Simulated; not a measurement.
Tb III, configuration [Xe] 4f9 (the NIST ground configuration). All-electron calculation, scalar-relativistic Kohn-Sham, PBEsol, spin-polarised, spherical densities, point nucleus; open shells are filled with parallel spins first (spin-orbit coupling, left out, can overturn this in heavy ions). Program: a radial shooting solver on a logarithmic mesh with Libxc functionals.

Radial electron density D(r) = 4 pi r^2 rho(r):

r (bohr),D(r) (e/bohr),spin D(r)
0.00271,20.36,0.0000215
0.003586,29.72,0.0000309
0.004745,41.81,0.0000425
0.006278,56.06,0.0000548
0.008306,70.61,0.0000650
0.01099,82.16,0.0000685
0.01454,86.96,0.0000602
0.01924,83.79,0.0000349
0.02546,77.67,-0.0000311
0.03342,79.14,-0.000244
0.04421,94.66,-0.000954
0.0585,113.0,-0.00246
0.0774,111.6,-0.00197
0.1024,92.36,0.0197
0.1355,89.20,0.134
0.1793,102.2,0.524
0.2372,84.88,1.48
0.3139,49.33,3.17
0.4153,47.07,5.08
0.5495,51.21,5.94
0.7271,33.04,5.17
0.9543,17.44,3.55
1.263,11.46,1.87
1.671,6.694,0.694
2.211,2.403,0.165
2.925,0.4744,0.0253
3.87,0.05057,0.00270
5.121,0.003061,0.0000590

D(r) has 4 maxima, at r = 0.0149, 0.0665, 0.185, 0.507 bohr, and minima at 0.0285, 0.121, 0.363 bohr, inside which lie 1.94, 11.12, 29.41 electrons.

Time and hardware: the calculation behind this took 0.28 s on one thread (processor not recorded).
